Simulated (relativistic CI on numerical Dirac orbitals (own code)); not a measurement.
**U⁶⁰⁺: sensitivity of the levels to the model**

Base calculation: Dirac-Coulomb-Breit CI, separate exchange-only KLI orbitals for each configuration, QED by a radiative potential, unscaled Slater integrals.

Configurations in the expansion (outside the closed core [Ar] 3d10): 4s²4p², 4s4p³, 4s²4p4d, 4p⁴, 4s²4d², 4s²4p4f, 4s4p²4d, 4s²4f², 4s4p²4f, 4p²4d², 4s²4d4f, 4p³4d, 4s4p4d², 4p²4f², 4p³4f, 4s4p4d4f, 4s4p4f², 4p²4d4f, 4s²4d5s, 4s²4p5s, 4s²4f5s, 4s²4p5p, 4p³5s, 4s4p4d5s, 4s²4p5d, 4s4p²5s, 4s4p4f5s, 4p²4d5s, 4s²4p5f, 4s4p²5p, 4s²4p5g, 4p²4f5s, 4s4p²5d, 4s²5s², 4s4p²5f, 4s²4p6s. Levels of other configurations are missing.

Variants: (1) P86 correlation estimate; (2) QED terms removed; (3) configuration mixing switched off. Shifts of the energy above 4s²4p² ³P0, in eV, for the lowest level and the first level of each name with at least 55 % of one term (blank where a level changes its place among those of its configuration and J or its character, or is not in the variant):

```tsv
Level	Base	Δ(1)	Δ(2)	Δ(3)
4s²4p² ³P0	0.000	0.000	0.000	0.000
4s²4p² ³P1	305.304	0.000	-0.125	+0.146
4s²4p² ¹D2	311.166	0.000	-0.122	+0.548
4s²4p4d ³F°2	523.575	+0.187	+0.614	-0.245
4s²4p² ³P2	621.017	+0.001	-0.226	+1.604
4s²4p² ¹S0	633.775	+0.002	-0.223	+2.263
4s4p³ ³D°3	763.876	+0.067	+2.763	+1.998
4s4p³ ³P°0	771.661	+0.070	+2.717	+3.900
4s4p³ ¹D°2	784.864	+0.074	+2.652	+6.162
4s²4p4f ³G3	836.034	-0.112	+0.642	+0.822
4s²4p4d ³P°0	854.743	+0.182	+0.615	-2.711
4s²4p4d ³F°4	900.571	+0.188	+0.360	+0.322
4s²4p4d ³D°3	925.410	+0.187	+0.399	-0.340
4s²4p4d ¹P°1	929.905	+0.186	+0.395	+0.323
```

At this charge energies of transitions that change n are usually good to better than 1 %, and those within a shell (Δn = 0) to a few per cent.

Ionisation energy from one configuration of each of the two ions, the ground ones as tabulated or assumed: base 4213.49 eV; P86 correlation estimate 4214.9 eV. The NIST ASD value (theoretical) is 4214 ± 10 eV.

LS names give the leading component of a level, which can be under half, so a name can repeat, a term be missing and a line seem to break the LS rules.

Cost: 4 timed runs behind this needed 1.9 to 3.2 s of wall time each, on one thread (processor not recorded).
